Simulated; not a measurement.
Relaxations of different proposals for one formula. [MoH5]+. Multiplicity 1 throughout.

The numbers are results of PBE/def2-TZVP with def2 ECPs, restricted, not measurements.

```csv
,start,first stationary point,final structure,point group,ΔE (kcal/mol)
A,square pyramidal,saddle of order 3 (C4v; five-coordinate with largest angles of 123° and 123°; against the end: sorted bond angles differing by up to 37°),"same bonds, five-coordinate with largest angles of 120° and 120°",Cs,0.0
B,pentagonal planar,first-order saddle (C2v; five-coordinate with largest angles of 121° and 119°; against the end: sorted bond angles differing by up to 41°),"same bonds, five-coordinate with largest angles of 120° and 120°",Cs,0.0
C,trigonal bipyramidal,saddle of order 3 (C4v; five-coordinate with largest angles of 123° and 123°; against the end: sorted bond angles differing by up to 37°),"same bonds, five-coordinate with largest angles of 120° and 120°",Cs,0.0
```

A symmetric start tends to keep its symmetry and may stop on a saddle point; such points were followed down their imaginary modes. ΔE is the electronic energy of the final structure above the lowest one found. Bonds are judged by distance (1.2 times the sum of covalent radii, 1.32 for bridging hydrogen, 1.5 where pieces are held stiffly; atoms across a flat four-ring of two O, N, S or halogen bridges, and doubly bridged s-block atoms, are not joined). An optimiser finds the nearest stationary point, so a lower structure may exist.
